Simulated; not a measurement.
All-electron atom: the hassium ion Hs3+ in [Rn] 5f14 6d4 7s1 (the NIST ground configuration).

All-electron calculation, non-relativistic Kohn-Sham, r2SCAN, spin-polarised, spherical densities, point nucleus; open shells are filled with parallel spins first (spin-orbit coupling, left out, can overturn this in heavy ions); meta-GGA in the generalised Kohn-Sham scheme; relativity is left out, which matters for an element this heavy. Program: a radial shooting solver on a logarithmic mesh with Libxc functionals.

Energy parts (eV):
total: -1021996.64
kinetic: 1021825.49
electron-nucleus: -2420443.79
Hartree: 392026.69
exchange-correlation: -15405.03

Orbitals (lengths in bohr, moments of r in powers of bohr):
orbital  occ.  eigenvalue (eV)   <1/r>      <r>      <r^2>
1s up       1        -140301.3   107.4  0.01399  0.0002613
1s down     1        -140301.3   107.4  0.01399  0.0002613
2s up       1        -25205.87   25.66  0.05819   0.003964
2s down     1        -25205.59   25.66  0.05819   0.003964
2p up       3        -24509.94   25.70  0.04899   0.002899
2p down     3        -24509.74   25.70  0.04899   0.002899
3s up       1        -6737.908   10.26   0.1431    0.02330
3s down     1        -6737.851   10.26   0.1431    0.02330
3p up       3        -6386.052   10.22   0.1352    0.02110
3p down     3        -6385.997   10.22   0.1352    0.02110
3d up       5        -5729.033   10.19   0.1164    0.01574
3d down     5        -5728.892   10.19   0.1164    0.01574
4s up       1        -1884.885   4.807   0.2965    0.09877
4s down     1        -1884.812   4.807   0.2965    0.09876
4p up       3        -1712.661   4.734   0.2938    0.09763
4p down     3        -1712.559   4.734   0.2938    0.09762
4d up       5        -1389.671   4.601   0.2855    0.09338
4d down     5        -1389.506   4.601   0.2855    0.09337
4f up       7        -936.7025   4.412   0.2646    0.08061
4f down     7        -936.5332   4.412   0.2646    0.08060
5s up       1        -468.6721   2.333   0.5870     0.3842
5s down     1        -468.3421   2.332   0.5872     0.3844
5p up       3        -394.4870   2.249   0.6029     0.4070
5p down     3        -394.1681   2.248   0.6030     0.4071
5d up       5        -260.6053   2.067   0.6424     0.4668
5d down     5        -260.2680   2.067   0.6422     0.4664
6s up       1         -97.5586   1.021    1.268      1.787
6s down     1         -94.8751   1.034    1.255      1.750
5f up       7         -93.2056   1.698   0.7626     0.6786
5f down     7         -92.5918   1.705   0.7582     0.6692
6p up       3         -74.4042  0.9302    1.381      2.129
6p down     3         -71.2393  0.9457    1.362      2.069
6d up       4         -38.5716  0.7244    1.749      3.463
6d down     0         -34.2264  0.7437    1.714      3.334
7s up       1         -27.6495  0.4477    2.816      8.790

The highest occupied level is 7s up at -27.649 eV. The configuration is held as typed, so some empty levels lie below it. Virial ratio -V/T = 2.00017. Summed over all electrons, <r^2> = 59.29 bohr^2, which gives a Langevin (diamagnetic) susceptibility term of -47 x 10^-6 cm^3/mol. The electron density at the nucleus is 9.14e+05 e/bohr^3. The spin density at the nucleus is 29.27 e/bohr^3 (1s 0.12, 2s -0.28, 3s -0.36, 4s 0.26, 5s 1.32, 6s -6.07, 7s 34.26).

Timing: the calculation behind this needed 0.29 s of wall time on one thread (processor not recorded).
